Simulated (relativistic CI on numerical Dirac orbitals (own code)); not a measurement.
These numbers are calculated, not measured: Dirac-Coulomb-Breit CI, KLI orbitals optimised for each configuration, model QED (radiative potential, 1s self-energy scaled to tabulated hydrogen-like ionisation energies up to Z = 110 and extrapolated), unscaled Slater integrals (own radial code, finite nucleus).

CI space (outside the closed core [Kr]): 4d¹⁰4f¹⁴5s², 4d¹⁰4f¹⁴5s5p, 4d¹⁰4f¹⁴5s5d, 4d¹⁰4f¹⁴5s5f, 4d¹⁰4f¹⁴5s5g, 4d¹⁰4f¹³5s²5p, 4d¹⁰4f¹⁴5p5d, 4d¹⁰4f¹⁴5s6s, 4d¹⁰4f¹³5s²5d, 4d¹⁰4f¹⁴5p5g, 4d¹⁰4f¹⁴5d5f, 4d¹⁰4f¹⁴5s6p, 4d⁹4f¹⁴5s²5p, 4d¹⁰4f¹³5s²5f, 4d¹⁰4f¹⁴5s6d, 4d¹⁰4f¹³5s²6s, 4d¹⁰4f¹⁴5p², 4d¹⁰4f¹³5p³, 4d¹⁰4f¹⁴5d², 4d¹⁰4f¹³5p5d², 4d¹⁰4f¹⁴5f², 4d¹⁰4f¹³5p5f², 4d¹⁰4f¹⁴5p5f, 4d¹⁰4f¹³5p²5f, 4d¹⁰4f¹⁴5g², 4d¹⁰4f¹³5p5g², 4d¹⁰4f¹⁴5d5g, 4d¹⁰4f¹³5p5d5g. Double excitations out of closed p, d and f shells are left out; levels of such configurations are missing from the list, as are those of other unlisted configurations, and high levels can miss mixing partners. These lack a partner that the ground configuration has and come out too high: 4d¹⁰4f¹³5s²5d, 4d⁹4f¹⁴5s²5p, 4d¹⁰4f¹³5s²6s, 4d¹⁰4f¹³5s²5f.

At this charge energies of transitions that change n are usually good to better than 1 %, and those within a shell (Δn = 0) to a few per cent.

Outline of the computed level scheme of Ts LVI. Lowest level of each configuration: 4d¹⁰4f¹⁴5s² ¹S0 at 0.00 eV; 4d¹⁰4f¹⁴5s5p ³P°0 at 111.50 eV; 4d¹⁰4f¹⁴5p² ³P0 at 250.11 eV; 4d¹⁰4f¹³5s²5p ³D3 at 541.00 eV; 4d¹⁰4f¹⁴5s5d ³D1 at 681.72 eV; 4d¹⁰4f¹⁴5p5d ³F°2 at 801.16 eV; 4d¹⁰4f¹⁴5s5f ³F°2 at 972.15 eV; 4d¹⁰4f¹⁴5p5f ³G3 at 1091.88 eV; 4d¹⁰4f¹³5s²5d ³P°2 at 1100.98 eV.

Some strong electric-dipole decays among the lowest 42 levels: 4d¹⁰4f¹⁴5p5d ³D°1 → 4d¹⁰4f¹⁴5p² ³P0 (1.2e+13 s⁻¹); 4d¹⁰4f¹⁴5p² ¹S0 → 4d¹⁰4f¹⁴5s5p ¹P°1 (1.2e+13 s⁻¹); 4d¹⁰4f¹⁴5s5d ³D2 → 4d¹⁰4f¹⁴5s5p ³P°1 (1.1e+13 s⁻¹); 4d¹⁰4f¹³5s²5d ³H°5 → 4d¹⁰4f¹³5s²5p ³G4 (9.8e+12 s⁻¹); 4d¹⁰4f¹⁴5s5p ¹P°1 → 4d¹⁰4f¹⁴5s² ¹S0 (8.9e+12 s⁻¹); 4d¹⁰4f¹⁴5p² ³P2 → 4d¹⁰4f¹⁴5s5p ¹P°1 (6.6e+12 s⁻¹); 4d¹⁰4f¹⁴5p² ³P2 → 4d¹⁰4f¹⁴5s5p ³P°2 (6.4e+12 s⁻¹); 4d¹⁰4f¹⁴5s5d ³D1 → 4d¹⁰4f¹⁴5s5p ³P°0 (6.4e+12 s⁻¹).

LS names give the leading component of a level, which can be under half, so a name can repeat, a term be missing and a line seem to break the LS rules.

Time and hardware: the calculation behind this took 9.9 s on one thread of Intel Xeon Platinum 8259CL (Skylake/Cascade Lake). The host was shared, so the time is rough.
